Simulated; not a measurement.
Consider the formal exchange of groups at the Si–S bond: `CCS[Si](O)(O)O` + `CF` → `O[Si](O)(O)CF` + `CCS`.

Isolated molecules relaxed with PBE0-D4/def2-TZVP; ΔE leaves out vibrations. CBS: MP2 limit from def2 TZ/QZ plus the TZ coupled-cluster correction, frozen cores. This one scheme is used for every species. DFT in def2-TZVPP. Each species was taken in one conformer, which may not be the lowest.

| level | ΔE (kJ/mol) |
| --- | --- |
| PBE-D4 | 80.7 |
| HF/def2-QZVPP | 73.5 |

Q: What does CCSD(T)/CBS give? (Best estimate.)

A: the program gave: +80.7 kJ/mol. The listed levels differ from it by 0.0, -7.2 kJ/mol.

Largest T1 diagnostic among the species: 0.012.

The D4 term adds +10.1 kJ/mol with B3LYP and +5.9 kJ/mol with PBE0; it sums over pairs of atoms, weighted by their polarisabilities, and B3LYP, whose exchange is more repulsive, gets the larger term. In def2-TZVPP, CCSD(T) changes the Hartree–Fock value by +5.0 kJ/mol (the triples alone add +2.7 kJ/mol) and MP2 changes it by +12.4 kJ/mol.

B3LYP here is the variant with VWN-RPA as its local correlation; programs differ in this.

CCSD(T)/CBS has its own doubt, a few kJ/mol and more with outer-core shells, so smaller differences from it don't rank the levels.

Wall times of runs on species here: PBE0-D4/def2-TZVP vibrational analysis (2 runs), 7.5 to 50 s each. They ran on 2 to 4 threads of Intel Xeon Platinum 8259CL (where recorded). Some shared hosts; development build.
